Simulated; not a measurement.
All-electron atom: Sn29+ in [Ar] 3d2.5 4p0.5 (fractional occupations, a model configuration). Calculated with a radial shooting solver on a logarithmic mesh with Libxc functionals: Dirac Kohn-Sham, PBEsol, spin-unpolarised, spherical densities, finite nucleus; open shells fill j = l - 1/2 first; Fermi nuclear charge, rms radius 4.6519 fm.

Normalised radial functions P(r) = r R(r) (large component), r in bohr:

```
   r/bohr * 3s1/2, o 3p3/2, + 3d5/2 (the largest magnitude, 2.04, reaches the edge; | marks zero, & curves that meet)
 0.002064                             &  *
 0.002327                             &   *
 0.002624                             &   *
 0.002958                             &   *
 0.003336                             &    *
 0.003791                             &    *
 0.004274                             &     *
 0.004819                             &     *
 0.005434                             +o     *
 0.006127                             +o     *
 0.006908                             +o      *
 0.007788                             +o      *
 0.008781                             +o       *
 0.009901                             + o      *
  0.01116                             + o      *
  0.01259                             +  o     *
  0.01419                             +  o     *
    0.016                             +   o    *
  0.01804                             +   o    *
  0.02034                             +    o  *
  0.02293                             +     o*
  0.02586                             |+    *o
  0.02916                             |+  *    o
  0.03287                             |+*       o
  0.03706                             * +        o
  0.04179                          *  | +          o
   0.0475                       *     |  +          o
  0.05355                    *        |   +          o
  0.06038                 *           |    +         o
  0.06808               *             |     +         o
  0.07676              *              |       +      o
  0.08654             *               |         +   o
  0.09758              *              |          o+
     0.11                *            |       o     +
    0.124                    *        |   o            +
   0.1399                          *o |                   +
   0.1577                      o      |  *                  +
   0.1778                o            |         *             +
   0.2005           o                 |               *        +
    0.226      o                      |                     *   +
   0.2548    o                        |                        *+
   0.2873   o                         |                       +  *
    0.324    o                        |                     +   *
   0.3653      o                      |                  +    *
   0.4118          o                  |              +    *
   0.4643              o              |           +  *
   0.5236                   o         |       + *
    0.595                       o     |    +*
   0.6709                         o   |  &
   0.7564                           o | &
   0.8529                            o|&
   0.9616                             &
    1.084                             &
    1.222                             &
    1.378                             &
    1.554                             &
    1.752                             &
    1.976                             &
```

3s1/2: eigenvalue -1978.7 eV, 2 radial nodes at r = 0.0366, 0.150 bohr, <r> = 0.315 bohr, 90 % of the charge inside 0.460 bohr. 3p3/2: eigenvalue -1821.2 eV, 1 radial node at r = 0.135 bohr, <r> = 0.311 bohr, 90 % of the charge inside 0.462 bohr. 3d5/2 (empty): eigenvalue -1640.9 eV, 0 radial nodes, <r> = 0.277 bohr, 90 % of the charge inside 0.426 bohr.

Timing: the calculation behind this needed 0.05 s of wall time on one thread (processor not recorded).
